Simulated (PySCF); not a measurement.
Method: B3LYP-D3(BJ)/def2-TZVP // TPSS-D3(BJ)/def2-SVP (PySCF 2.14.0). Gas-phase values, no solvent. One relaxed conformer stands for a flexible species; it need not be the lowest. B3LYP has the VWN-RPA correlation part, as in Gaussian. 

Reference species: [Cd(OH)(OCH3)] (neutral, multiplicity 1).

| Item | Value |
|---|---|
| HOMO | -7.06 eV |
| LUMO | -1.90 eV |
| charge on the central atom (Mulliken) | 0.86 e |
| coordination number | 2 |

Changed species: [Cd(OH)(N(CH3)2)] (Y = N(CH3)2; the reference has Y = OCH3).

Question: Give the shifts of the HOMO, LUMO, charge on the central atom (Mulliken) and coordination number.

Answer: the HOMO increases by 1.43 eV, to -5.63 eV; the LUMO goes up by 0.51 eV, to -1.39 eV; the charge on the central atom (Mulliken) falls by 0.12 e, to 0.74 e; the coordination number stays essentially unchanged.
